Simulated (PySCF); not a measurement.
Species: C3H11AsBF.
Geometry (PBE0-D3(BJ)/def2-SVP, Å), atoms numbered from 1 in this order:
```
atom  x, y, z in Å
B1     2.5247    0.1470   -0.7204
As2    0.9637   -0.7798    0.1973
C3    -0.8074   -0.1020   -0.3140
C4    -1.9408   -0.7758    0.4429
C5    -0.8126    1.4055   -0.1604
F6    -0.6044    1.7330    1.1600
H7     3.5213   -0.4559   -0.3618
H8     2.2357    0.0084   -1.9016
H9     2.4469    1.2956   -0.3123
H10    0.8764   -0.7944    1.7045
H11    0.7762   -2.2569   -0.0620
H12   -0.8690   -0.3268   -1.3930
H13   -1.9066   -1.8711    0.3490
H14   -2.9158   -0.4365    0.0565
H15   -1.8980   -0.5187    1.5116
H16   -1.7908    1.8152   -0.4691
H17   -0.0202    1.8748   -0.7657
```

All values: PBE0/def2-SVPD (PySCF, non-relativistic), on one gas-phase PBE0-D3(BJ)/def2-SVP geometry that isn't relaxed in the solvent. The solvent is an IEF-PCM continuum (Bondi radii, 1.10 Å for H, scaled by 1.2), and excitations are vertical TDDFT with non-equilibrium linear response and a frozen core. Specific hydrogen bonds and non-electrostatic terms are outside this model. Spin–orbit coupling is left out although an atom past zinc is present.

Gas-phase singlets (H = HOMO, L = LUMO):

```csv
state,E (eV),λ (nm),f,leading configuration
S1,7.108,174,0.008,H→L 93%
S2,7.285,170,0.004,H-2→L 88%
S3,7.314,170,0.026,H-1→L 81%
S4,7.615,163,0.005,H→L+2 74%
S5,7.680,161,0.022,H-1→L+1 48%
```

Give the list for cyclohexane (ε = 2.017), n² = 2.04.

```tsv
state	E (eV)	λ (nm)	f	leading configuration	change by rank (eV)
S1	7.260	171	0.020	H→L 96%	+0.152
S2	7.517	165	0.036	H-1→L 64%	+0.232
S3	7.544	164	0.009	H-2→L 74%	+0.230
S4	7.751	160	0.018	H→L+2 80%	+0.136
S5	7.797	159	0.053	H→L+1 57%	+0.117
```

How does the list change in chloroform (ε = 4.711)?

```csv
state,E (eV),λ (nm),f,leading configuration,change by rank (eV)
S1,7.377,168,0.020,H→L 96%,+0.269
S2,7.689,161,0.037,H-1→L 70%,+0.404
S3,7.753,160,0.004,H-2→L 89%,+0.439
S4,7.849,158,0.026,H→L+2 59%,+0.234
S5,7.880,157,0.025,H→L+1 67%,+0.200
```

The ground-state energy changes by -0.249 eV from gas to chloroform. By how much does the total energy of gas-phase S1 change?

E(S1) = E(S0) + excitation energy, so it changes by -0.249 + 0.269 = +0.020 eV: it isn't lowered at all, while the ground state is. This is the vertical state, with the slow part of the continuum still set for S0.

How do the frontier levels move from gas to chloroform?

```
orbital  gas (eV)  solvent (eV)  change (eV)                    Löwdin shares, gas                Löwdin shares, solvent
 LUMO+2      0.60          0.90        +0.30  As2 28 %, H10 23 %, H16 6 %, H12 6 %   H10 25 %, As2 24 %, B1 11 %, C3 8 %
 LUMO+1      0.51          0.72        +0.21  As2 30 %, C3 16 %, H10 13 %, B1 12 %    B1 32 %, As2 23 %, C3 8 %, H11 7 %
   LUMO     -0.06          0.29        +0.35  As2 24 %, H11 19 %, C4 10 %, H10 8 %  As2 24 %, H11 17 %, H10 10 %, C4 8 %
   HOMO     -8.27         -8.23        +0.04   B1 31 %, H7 23 %, As2 19 %, C3 10 %   As2 26 %, B1 26 %, H7 12 %, C3 12 %
 HOMO-1     -8.41         -8.52        -0.11    B1 39 %, H9 30 %, As2 14 %, H7 6 %   B1 37 %, H7 15 %, H9 15 %, As2 13 %
 HOMO-2     -8.43         -8.58        -0.15    B1 39 %, H8 31 %, As2 14 %, H7 5 %   B1 40 %, H8 24 %, H9 18 %, As2 10 %
 HOMO-3     -9.80         -9.54        +0.26   C5 18 %, F6 17 %, As2 16 %, C3 13 %   C5 17 %, As2 15 %, F6 14 %, C3 11 %
```

The HOMO–LUMO gap goes from 8.22 to 8.52 eV. Rows go by rank; for HOMO-2, HOMO-1, LUMO+1 and LUMO+2 the atom shares or the degeneracy differ between the runs, so the row needn't follow one orbital.

Cost: about 50 s of CPU time on one thread; the machine was shared, so the figure is rough. This is the whole response run at PBE0/def2-SVPD in chloroform, SCF included.
